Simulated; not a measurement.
Q: All-electron atom: Md+ in [Rn] 5f13 7f1 (not the ground configuration). Method: scalar-relativistic Kohn-Sham, SCAN, spin-polarised, spherical densities, finite nucleus; open shells are filled with parallel spins first (spin-orbit coupling, left out, can overturn this in heavy ions); meta-GGA in the generalised Kohn-Sham scheme; Fermi nuclear charge, rms radius 5.89 fm (estimated from 0.836 A^(1/3) + 0.57 fm); computed with a radial shooting solver on a logarithmic mesh with Libxc functionals. Some entries of the table are withheld. Estimate them.

orbital  occ.  eigenvalue (hartree)  <r^2> (bohr^2)
1s down     1             -5379.028       0.0001987
1s up       1             -5379.028       0.0001987
2s up       1             -1045.553        0.002928
2s down     1             -1045.553        0.002928
2p up       3             -836.3254        0.002774
2p down     3             -836.3251        0.002774
3s up       1             -272.5428         0.01880
3s down     1             -272.5382         0.01880
3p up       3             -215.5044         0.02104
3p down     3             -215.4989         0.02104
3d up       5             -172.8788         0.01772
3d down     5             -172.8737         0.01772
4s up       1             -73.66801         0.08510
4s down     1             -73.66421         0.08510
4p up       3             -55.06646          0.1021
4p down     3             -55.06325          0.1021
4d up       5             -38.74459          0.1105
4d down     5             -38.74062          0.1105
4f up       7             -22.39497          0.1042
4f down     7             -22.38845          0.1041
5s up       1             -17.33885          0.3466
5s down     1             -17.31721          0.3463
5p up       3             -11.38364          0.4472
5p down     3             -11.35593          0.4470
5d up       5                   (1)          0.6011
5d down     5                   (2)          0.6015
6s up       1              -2.73017           1.713
6s down     1              -2.71753           1.714
6p up       3              -1.41119           2.811
6p down     3              -1.39991           2.820
5f up       7              -0.67981           1.420
5f down     6              -0.65676           1.437
7f up       1              -0.06391           267.6

A: 
(1) 5d up eigenvalue (hartree): -5.75796
(2) 5d down eigenvalue (hartree): -5.72878

Time and hardware: the calculation behind this took 0.3 s of wall time on one thread (processor not recorded).
